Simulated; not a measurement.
Reaction (ligand exchange at a Ga–N bond): `CC[NH][GaH2]` + CH₃SH → `C[S][GaH2]` + `CCN`

Isolated molecules relaxed with PBE0-D4/def2-TZVP; ΔE leaves out vibrations. CBS: MP2 limit from def2 TZ/QZ plus the TZ coupled-cluster correction, frozen cores. This one scheme is used for every species. DFT in def2-TZVPP. B3LYP here is the variant with VWN-RPA as its local correlation; programs differ in this. For Ga outer-core shells are correlated without core-valence functions, which leaves a few kJ/mol of doubt a bond. Scalar relativity is left out up to krypton. One conformer a species, not always the lowest.

`CC[NH][GaH2]`:

Z-matrix (Å, degrees):
```
C
C 1 1.520
H 1 1.094 2 110.9
H 1 1.094 2 111.1 3 -119.8
H 1 1.093 2 110.7 3 119.6
N 2 1.445 1 113.3 3 -59.5
H 2 1.095 1 109.4 3 179.7
H 2 1.099 1 109.1 3 64.1
Ga 6 1.815 2 127.7 1 -115.3
H 6 1.009 2 112.8 1 62.0
H 9 1.562 6 115.9 2 -1.8
H 9 1.561 6 116.8 2 178.6
```

CH₃SH:

```xyz
6

C     0.207   -0.206    0.395
S    -0.124    1.132   -0.772
H    -0.700   -0.522    0.908
H     0.900    0.199    1.133
H     0.680   -1.056   -0.095
H    -0.964    0.454   -1.568
```

`C[S][GaH2]`:

Cartesian coordinates in Å:
```
C -0.903 -1.008 0.303
S -0.993 0.783 -0.002
Ga 1.085 1.331 -0.385
H -1.283 -1.215 1.303
H 0.120 -1.374 0.225
H -1.525 -1.521 -0.429
H 2.133 0.170 -0.324
H 1.367 2.834 -0.690
```

`CCN`:

Z-matrix (Å, degrees):
```
C
C 1 1.521
H 1 1.094 2 110.9
H 1 1.094 2 111.5 3 120.1
H 1 1.094 2 110.9 3 -119.7
N 2 1.454 1 115.8 3 59.8
H 2 1.095 1 109.6 3 -178.0
H 2 1.095 1 109.6 3 -62.3
H 6 1.013 2 110.3 1 -58.7
H 6 1.013 2 110.3 1 58.7
```

**Question.** Is it downhill or uphill in electronic energy at CCSD(T)/CBS, and by how much? (Estimate.)

**Answer.** Computed: Downhill: ΔE = -9.5 kcal/mol.

**Question.** What do these levels give: LDA (SPW92), PBE-D4, BLYP-D4, PBE0-D4, ωB97X-V, B2PLYP, PBE, PBE0, B3LYP, HF/def2-SVP, CCSD/def2-SVP, MP2/def2-TZVPP? (Estimate.)

**Answer.** Computed: LDA (SPW92) -9.6, PBE-D4 -11.0, BLYP-D4 -9.4, PBE0-D4 -11.4, ωB97X-V -9.7, B2PLYP -9.5, PBE -11.1, PBE0 -11.6, B3LYP -10.1, HF/def2-SVP -10.2, CCSD/def2-SVP -7.6, MP2/def2-TZVPP -8.9 kcal/mol.

Largest T1 diagnostic among the species: 0.014.

In def2-TZVPP, CCSD(T) changes the Hartree–Fock value by +2.2 kcal/mol (the triples alone add +0.0 kcal/mol) and MP2 changes it by +2.1 kcal/mol. Leaving LDA and LC-ωPBE aside and taking each functional with its dispersion term where it has one, the values, not all of them listed here, spread over 2.6 kcal/mol, from HSE06-D4 to CAM-B3LYP-D4. LDA lies +1.5 kcal/mol from PBE without D4.

Wall times of runs on species here (6 to 12 atoms): BLYP-D4/def2-TZVPP single point (4 runs), 0.3 to 5 s each on 2 to 4 threads; PBE0-D4/def2-TZVPP single point (4 runs), 0.35 to 6 s each on 2 to 4 threads; CAM-B3LYP-D4/def2-TZVPP single point (4 runs), 0.45 to 8.5 s each on 2 to 4 threads; B3LYP-D4/def2-TZVPP single point (4 runs), 0.5 to 11 s each on 2 to 4 threads; CCSD(T)/def2-TZVPP single point (4 runs), 1.4 s to 3.8 min each on 2 to 4 threads, plus one NVIDIA H100 GPU for one of the runs; PBE0-D4/def2-TZVP vibrational analysis (3 runs), 7.5 s to 5.7 min each on 2 to 4 threads. They ran on Intel Xeon 6975P-C or Intel Xeon at 2.5 GHz (where recorded). Some hosts and some GPUs were shared, so the times are rough. The program was a development build.
